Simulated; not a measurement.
**Redistribution: CHBr3 + C2H3Br → CH2Br2 + C2H2Br2**

Species: CHBr3 `BrC(Br)Br`, singlet; C2H3Br `C=CBr`, singlet; CH2Br2 (dibromomethane) `BrCBr`, singlet; C2H2Br2 `Br/C=C\Br`, singlet. The partners trade Br for H; both sit on C, so the bond types are kept.

Shapes, held fixed at every level: PBE0-D4/def2-TZVP. Programs: an electronic-structure code. The zero-point and thermal change to 298 K, harmonic and unscaled (PBE0-D4/def2-TZVP), is +1.7 kJ/mol.

```csv
level,kind,ΔH(298 K) (kJ/mol),less CCSD(T)/def2-TZVPP,core time (sum over the molecules)
r2SCAN-D4/def2-TZVPP,meta-GGA,-23.7,-1.0,54 s
BHLYP-D4/def2-TZVPP,global hybrid,-23.8,-1.1,37 s
PBE0-D4/def2-TZVPP,global hybrid,-25.1,-2.4,34 s
wB97M-V/def2-TZVPP,range-separated hybrid,-21.8,+0.9,2.1 min
MP2/def2-SVP,perturbation theory,-21.7,+1.0,–
CCSD(T)/def2-SVP,coupled cluster or CI,-21.9,+0.8,77 s
CCSD/def2-SVP,coupled cluster or CI,-23.0,-0.3,–
CCSD(T)/def2-TZVPP,coupled cluster or CI,-22.7,0.0,11 min
```

The highest level, CCSD(T)/def2-TZVPP, gives ΔH(298 K) = -22.7 kJ/mol; the levels span -25.1 to -21.7. The column of differences is taken from that level and isn't an error. No measured value is set beside it here. Relativity is left out for Br. Outer-core shells of Br are correlated, in sets that cover them unevenly. Core time is wall time times threads, on shared x86 and Arm servers, and rough.

Time and hardware: 28 timed runs behind this (inputs of 5 to 6 atoms) took 1.1 s to 2.4 min of wall time each (median 5.3 s), on 2 to 4 threads of various AMD EPYC and Arm Neoverse processors, plus one NVIDIA H100 GPU for one of the runs. The hosts and some GPUs were shared with other jobs. The program was a development build.
